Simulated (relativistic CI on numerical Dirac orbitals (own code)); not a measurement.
Level scheme of Og40+

These numbers are calculated, not measured: Dirac-Coulomb-Breit CI, KLI orbitals optimised for each configuration, model QED (radiative potential, 1s self-energy scaled to tabulated hydrogen-like ionisation energies up to Z = 110 and extrapolated), unscaled Slater integrals (own radial code, finite nucleus).

CI space (outside the closed core [Kr] 4d10 4f14): 5s2 5p6 5d10, 5s2 5p6 5d9 5f, 5s2 5p6 5d9 6s, 5s2 5p6 5d9 5g, 5s2 5p5 5d10 5f, 5s2 5p6 5d9 6p, 5s2 5p5 5d10 5g, 5s 5p6 5d10 5f, 5s2 5p6 5d9 6d, 5s2 5p5 5d10 6s, 5s 5p6 5d10 5g, 5s2 5p6 5d9 6f, 5s2 5p6 5d9 7s, 5s2 5p5 5d10 6p, 5s2 5p6 5d9 7p, 5s2 5p6 5d9 6g, 5p6 5d10 5f2, 5p6 5d9 5f3, 5p6 5d9 5f2 6s, 5p6 5d9 5f2 5g, 5p5 5d10 5f3, 5p6 5d9 5f2 6p, 5p5 5d10 5f2 5g. Double excitations out of closed p, d and f shells are left out; levels of such configurations are missing from the list, as are those of other unlisted configurations, and high levels can miss mixing partners. These lack a partner that the ground configuration has and come out too high: 5s2 5p6 5d9 6d, 5s2 5p5 5d10 6s, 5s2 5p6 5d9 6f, 5s2 5p6 5d9 7s, 5s2 5p5 5d10 6p.

```
No.    Configuration  Term  J   E (Ry)    %      Next component (%)  Landé g         jj configuration (%)
  1     5s2 5p6 5d10    1S  0   0.0000  100                                                  closed (100)
  2   5s2 5p6 5d9 5f   3P°  0  16.4248  100                                           5d5/2^5 5f5/2 (100)
  3   5s2 5p6 5d9 5f   3P°  1  16.6658   71                  29 3D°    1.206           5d5/2^5 5f5/2 (94)
  4   5s2 5p6 5d9 5f   3H°  5  16.9099   55                  41 1H°    1.023          5d5/2^5 5f5/2 (100)
  5   5s2 5p6 5d9 5f   3D°  2  16.9609   53                  26 3F°    1.077           5d5/2^5 5f5/2 (98)
  6   5s2 5p6 5d9 5f   3F°  3  17.1452   56                  18 3D°    1.058           5d5/2^5 5f5/2 (98)
  7   5s2 5p6 5d9 5f   3G°  4  17.1799   50                  25 1G°    1.024          5d5/2^5 5f5/2 (100)
  8   5s2 5p6 5d9 5f   3H°  6  17.7627  100                            1.163          5d5/2^5 5f7/2 (100)
  9   5s2 5p6 5d9 5f   1D°  2  17.8489   51                  32 3P°    1.113           5d5/2^5 5f7/2 (98)
 10   5s2 5p6 5d9 5f   3F°  4  18.1047   65                  31 1G°    1.155          5d5/2^5 5f7/2 (100)
 11   5s2 5p6 5d9 5f   3G°  5  18.2305   81                  17 1H°    1.159          5d5/2^5 5f7/2 (100)
 12   5s2 5p6 5d9 5f   3D°  3  18.3056   46                  44 1F°    1.126           5d5/2^5 5f7/2 (97)
 13   5s2 5p6 5d9 5f   3D°  1  18.9882   63                  26 3P°    0.814           5d5/2^5 5f7/2 (68)
 14   5s2 5p6 5d9 5f   3H°  4  20.6016   82                  15 1G°    0.833   5d3/2^3 5d5/2^6 5f5/2 (99)
 15   5s2 5p6 5d9 6s    3D  3  20.6529  100                            1.329             5d5/2^5 6s (100)
 16   5s2 5p6 5d9 5f   3F°  2  20.7469   49                  40 1D°    0.878   5d3/2^3 5d5/2^6 5f5/2 (98)
 17   5s2 5p6 5d9 6s    1D  2  20.7832   57                   43 3D    1.067             5d5/2^5 6s (100)
 18   5s2 5p6 5d9 5f   3G°  3  21.1030   70                  26 1F°    0.827   5d3/2^3 5d5/2^6 5f5/2 (99)
 19   5s2 5p6 5d9 5f   3P°  2  21.4994   43                  42 3D°    1.249   5d3/2^3 5d5/2^6 5f7/2 (98)
 20   5s2 5p6 5d9 5f   3H°  5  21.7200   44                  42 1H°    1.038  5d3/2^3 5d5/2^6 5f7/2 (100)
 21   5s2 5p6 5d9 5f   3F°  3  21.9100   39                  35 3D°    1.138   5d3/2^3 5d5/2^6 5f7/2 (99)
 22   5s2 5p6 5d9 5f   3G°  4  21.9639   47                  29 1G°    1.071  5d3/2^3 5d5/2^6 5f7/2 (100)
 23   5s2 5p6 5d9 5f   1P°  1  23.4604   88                   8 3D°    0.967   5d3/2^3 5d5/2^6 5f5/2 (72)
 24   5s2 5p6 5d9 6s    3D  1  24.4369  100                            0.493     5d3/2^3 5d5/2^6 6s (100)
 25   5s2 5p6 5d9 6s    3D  2  24.5245   57                   43 1D    1.090     5d3/2^3 5d5/2^6 6s (100)
 26   5s2 5p6 5d9 6p   3P°  2  25.1725   50                  34 3D°    1.292          5d5/2^5 6p1/2 (100)
 27   5s2 5p6 5d9 6p   3F°  3  25.2610   45                  33 1F°    1.105          5d5/2^5 6p1/2 (100)
 28   5s2 5p6 5d9 6p   3F°  2  28.9811   76                  19 1D°    0.759  5d3/2^3 5d5/2^6 6p1/2 (100)
 29   5s2 5p6 5d9 6p   3D°  1  29.2438   49                  32 1P°    0.838   5d3/2^3 5d5/2^6 6p1/2 (99)
 30  5s2 5p5 5d10 5f    3D  1  34.3577   58    42 5s2 5p6 5d9 5g 3D    0.496           5p3/2^3 5f5/2 (58)
 31  5s2 5p5 5d10 5f    3D  2  34.8330   38    35 5s2 5p6 5d9 5g 3D    1.027           5p3/2^3 5f5/2 (47)
 32  5s2 5p5 5d10 5f    3F  3  35.3747   36    22 5s2 5p6 5d9 5g 3F    1.064           5p3/2^3 5f5/2 (53)
 33  5s2 5p5 5d10 5f    3G  4  35.4234   45                   26 1G    1.047           5p3/2^3 5f5/2 (76)
 34   5s2 5p6 5d9 5g    1F  3  35.7080   30   26 5s2 5p5 5d10 5f 1F    1.055           5d5/2^5 5g9/2 (55)
 35   5s2 5p6 5d9 6p   3F°  4  35.7456  100                            1.246          5d5/2^5 6p3/2 (100)
 36   5s2 5p6 5d9 6p   1D°  2  35.7874   47                  40 3P°    1.208           5d5/2^5 6p3/2 (99)
 37   5s2 5p6 5d9 6p   1P°  1  35.7913   58                  33 3P°    1.122           5d5/2^5 6p3/2 (98)
 38  5s2 5p5 5d10 5f    3G  5  35.9315   48    41 5s2 5p6 5d9 5g 3G    1.177           5p3/2^3 5f7/2 (48)
 39   5s2 5p6 5d9 6p   3D°  3  35.9738   71                  27 1F°    1.235          5d5/2^5 6p3/2 (100)
 40   5s2 5p6 5d9 5g    3I  6  36.0452   54                   45 1I    1.012          5d5/2^5 5g7/2 (100)
 41   5s2 5p6 5d9 5g    3I  7  36.1147  100                            1.139          5d5/2^5 5g9/2 (100)
 42   5s2 5p6 5d9 5g    3F  4  36.2483   38   21 5s2 5p5 5d10 5f 1G    1.135           5d5/2^5 5g9/2 (58)
 43   5s2 5p6 5d9 5g    1H  5  36.3732   45                   37 3H    0.983           5d5/2^5 5g7/2 (90)
 44   5s2 5p6 5d9 5g    3H  6  36.5543   82                   14 1I    1.134          5d5/2^5 5g9/2 (100)
 45   5s2 5p6 5d9 5g    1G  4  36.5971   33                   27 3G    0.968           5d5/2^5 5g7/2 (75)
 46   5s2 5p6 5d9 5g    3D  1  36.6734   58   42 5s2 5p5 5d10 5f 3D    0.497           5d5/2^5 5g7/2 (58)
 47   5s2 5p6 5d9 5g    3D  2  36.6758   38   32 5s2 5p5 5d10 5f 3F    0.958           5p3/2^3 5f5/2 (51)
 48   5s2 5p6 5d9 5g    3G  3  36.6767   29                   25 3F    0.949           5d5/2^5 5g7/2 (64)
 49   5s2 5p6 5d9 5g    3F  2  36.7487   61                   27 1D    0.807           5d5/2^5 5g9/2 (43)
 50  5s2 5p5 5d10 5f    3G  5  37.0025   51    32 5s2 5p6 5d9 5g 3G    1.164           5p3/2^3 5f7/2 (51)
 51  5s2 5p5 5d10 5f    3F  4  37.2699   51                   15 1G    1.163           5p3/2^3 5f7/2 (70)
 52  5s2 5p5 5d10 5f    1F  3  37.2874   27                   26 3D    1.121           5p3/2^3 5f7/2 (63)
 53  5s2 5p5 5d10 5f    1D  2  37.3270   46                   24 3D    1.030           5p3/2^3 5f7/2 (75)
 54  5s2 5p5 5d10 6s   3P°  2  39.3714   79   10 5s2 5p6 5d9 6p 3D°    1.393              5p3/2^3 6s (79)
 55   5s2 5p6 5d9 6p   3P°  0  39.3759  100                                   5d3/2^3 5d5/2^6 6p3/2 (100)
 56   5s2 5p6 5d9 6p   3D°  1  39.4614   30                  26 3P°    1.042   5d3/2^3 5d5/2^6 6p3/2 (62)
 57   5s2 5p6 5d9 6p   3F°  3  39.5984   53                  40 1F°    1.064  5d3/2^3 5d5/2^6 6p3/2 (100)
 58   5s2 5p6 5d9 5g    3I  5  39.7717   83                   11 1H    0.860   5d3/2^3 5d5/2^6 5g7/2 (98)
 59  5s2 5p5 5d10 6s   1P°  1  39.7933   42   23 5s2 5p6 5d9 6p 3P°    1.145              5p3/2^3 6s (62)
 60   5s2 5p6 5d9 6p   3D°  2  39.8163   43  19 5s2 5p5 5d10 6s 3P°    1.160   5d3/2^3 5d5/2^6 6p3/2 (80)
 61   5s2 5p6 5d9 5g    3D  3  39.8195   58                   25 1F    1.199   5d3/2^3 5d5/2^6 5g9/2 (81)
 62   5s2 5p6 5d9 5g    3G  3  40.0114   52                   28 3F    0.898   5d3/2^3 5d5/2^6 5g7/2 (83)
 63   5s2 5p6 5d9 5g    3I  6  40.0303   43                   41 1I    1.033  5d3/2^3 5d5/2^6 5g9/2 (100)
 64   5s2 5p6 5d9 5g    3H  4  40.2045   61                   28 3G    0.906   5d3/2^3 5d5/2^6 5g7/2 (66)
 65   5s2 5p6 5d9 5g    1G  4  40.2731   40                   37 3F    1.075   5d3/2^3 5d5/2^6 5g9/2 (65)
 66   5s2 5p6 5d9 5g    3H  5  40.3420   41                   31 1H    1.065   5d3/2^3 5d5/2^6 5g9/2 (98)
 67   5s2 5p6 5d9 5g    1D  2  40.4762   55                   26 3F    0.942   5d3/2^3 5d5/2^6 5g7/2 (95)
 68   5s2 5p6 5d9 6d    3P  1  42.2013   41                   36 3S    1.578           5d5/2^5 6d3/2 (88)
 69   5s2 5p6 5d9 6d    3D  2  42.5387   47                   26 3P    1.182           5d5/2^5 6d3/2 (93)
 70   5s2 5p6 5d9 6d    3G  4  42.5711   51                   41 1G    1.042          5d5/2^5 6d3/2 (100)
```

Energies count from the lowest computed level; ° marks odd parity. Filled j subshells are mostly left out of the jj labels.

The mean weight of the leading LS term, summed over parents, in these 70 levels is 58 %, and that of the leading jj configuration (from the same eigenvectors) 86 %, so jj coupling describes them better and the LS labels are nominal.

At this charge energies of transitions that change n are usually good to better than 1 %, and those within a shell (Δn = 0) to a few per cent.

LS names give the leading component of a level, which can be under half, so a name can repeat, a term be missing and a line seem to break the LS rules.

Time and hardware: the calculation behind this took 8.6 s on one thread of Intel Xeon Platinum 8259CL (Skylake/Cascade Lake). The host was shared with other jobs.
